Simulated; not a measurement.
La IV, 54 electrons, occupied as [Xe]. All-electron calculation, scalar-relativistic Kohn-Sham, RPBE, spin-unpolarised, spherical densities, finite nucleus; Fermi nuclear charge, rms radius 4.855 fm. Program: a radial shooting solver on a logarithmic mesh with Libxc functionals.

Radial electron density D(r) = 4 pi r^2 rho(r):

r (bohr)  D(r) (e/bohr)
0.001164          3.348
0.00154           5.337
0.002021          8.283
0.002674          12.79
0.003538          19.28
0.004681          28.14
0.006145          39.05
0.00813           51.86
0.01076           64.20
0.01423           72.79
0.01868           74.65
0.02472           70.19
0.03271           65.64
0.04328           70.67
0.0568            86.17
0.07516           97.95
0.09945           89.12
0.1316            72.79
0.1727            76.17
0.2285            83.85
0.3024            60.22
0.4001            31.92
0.5293            32.57
0.6948            32.27
0.9193            17.81
1.216             9.340
1.609             7.024
2.112             3.647
2.795            0.8863
3.698           0.09363
4.893          0.003179

D(r) has 4 maxima, at r = 0.0175, 0.0776, 0.220, 0.606 bohr, and minima at 0.0338, 0.144, 0.447 bohr, inside which lie 1.97, 11.13, 28.96 electrons.

Run time: the calculation behind this took 0.1 s of wall time on one thread (processor not recorded).
